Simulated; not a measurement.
## One arrangement of a pair

The pair of CO2 (SMILES O=C=O, atoms 1–3) and AsH3 (SMILES [AsH3], atoms 4–7), both closed shells, in one local arrangement (a lower one may exist), relaxed at PBE0-D4/def2-TZVP:

```
atom    x (Å)    y (Å)    z (Å)
  O1   0.9483  -0.6202  -2.3866
  C2  -0.0461  -0.0300  -2.4215
  O3  -1.0401   0.5594  -2.4717
 As4  -0.0224   0.0466   1.1934
  H5   1.1811   0.5875   1.9481
  H6  -1.0021   0.7061   2.1501
  H7  -0.0186  -1.2492   1.9882
```

Basis: def2-TZVPPD, with def2-QZVPPD for the basis limit; cores frozen in the correlated methods. Filled d shells of the heavier atoms are correlated. The def2 sets are not built for correlating such inner shells, so the correlated values are less sure here. B3LYP uses VWN-RPA correlation. Extrapolation: Hartree–Fock as exp(−7.88 √X), correlation as X^−2.97. Interaction energies count from these two fragments, frozen as in the pair, with the counterpoise correction; negative means bound.

Q: What is the interaction energy by CCSD(T) at an estimated basis limit (MP2 extrapolated from triple and quadruple zeta, plus CCSD(T) − MP2 in triple zeta)? (Judge from chemistry; the value comes from the calculation.)

A: Computed: -5.5 kJ/mol. Hartree–Fock alone gives 0.8 kJ/mol at the basis limit, so without correlation the pair would not bind at this distance. It counts from the two fragments frozen as in the pair.

The same quantity by other methods in triple zeta, and each one's difference from that estimate:
| method | E_int (kJ/mol) | difference |
| --- | --- | --- |
| PBE-D4 | -6.6 | -1.0 |
| revPBE-D4 | -5.3 | 0.2 |
| BLYP-D4 | -5.5 | 0.0 |
| r2SCAN-D4 | -5.0 | 0.5 |
| B97M-V | -5.3 | 0.2 |
| PBE0-D4 | -6.2 | -0.7 |
| B3LYP-D4 | -6.0 | -0.5 |
| HSE06-D4 | -6.2 | -0.7 |
| wB97X-V | -5.7 | -0.2 |
| wB97M-V | -5.6 | -0.1 |
| B2PLYP | -2.3 | 3.2 |
| HF | 0.8 | 6.3 |
| MP2 | -4.9 | 0.6 |
| CCSD | -3.6 | 2.0 |
| CCSD(T) | -4.5 | 1.1 |
Differences are method less estimate.

Q: Which atoms make the shortest contact between the fragments?

A: C2 and As4, 3.62 Å apart.

Basis-set superposition shift (counterpoise-corrected less uncorrected): CCSD(T) 2.0; MP2 2.1; HF 0.5; PBE0-D4 0.5; wB97M-V 0.7 kJ/mol.

T1 diagnostic: at most 0.019.

For scale, one of the runs: CCSD(T)/def2-TZVPPD, 222 basis functions, launched by `dft run in.yaml --threads 4 --pin off --events-out ev --progress --plain --max-ram 9574MiB`. The run took 120 s on 4 CPU threads of an Arm Neoverse V2 (shared host), with 3.6 GiB of host memory at its peak.
